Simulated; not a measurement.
Spin states of [MgF]+ ([F][Mg+]). Each multiplicity (1, 3) was relaxed separately, from its own r2SCANh/def2-TZVP geometry; that of the singlet:

```xyz
2

Mg    -0.4052    -0.4190    -0.6173
F      0.4052     0.4190     0.6173
```

Charge 1. Energies are electronic, without zero-point terms. Only these multiplicities were tried. The multiplicity alone is fixed; the spatial state is the one that the search reached.

Results with frozen-core MP2/def2-TZVP (restricted for the singlet, unrestricted otherwise):

| state | ΔE (kcal/mol) | <S²> of the reference | point group | bonding | Hessian |
|---|---|---|---|---|---|
| singlet | 0.0 | 0.00 | C∞v | same bonds | minimum |
| triplet | 98.9 | 2.00 | C∞v | unit of Mg + F held by a long Mg···F bond of 2.67 Å (total charge +1) | minimum |

- singlet: Distances (Å): Mg1–F2 1.706.
- triplet: Shortest distance (Å): Mg1···F2 2.67.

Frozen core orbitals: 2, fewer than the noble-gas cores hold.
triplet: Which piece holds the charge and spin is not read from the run.
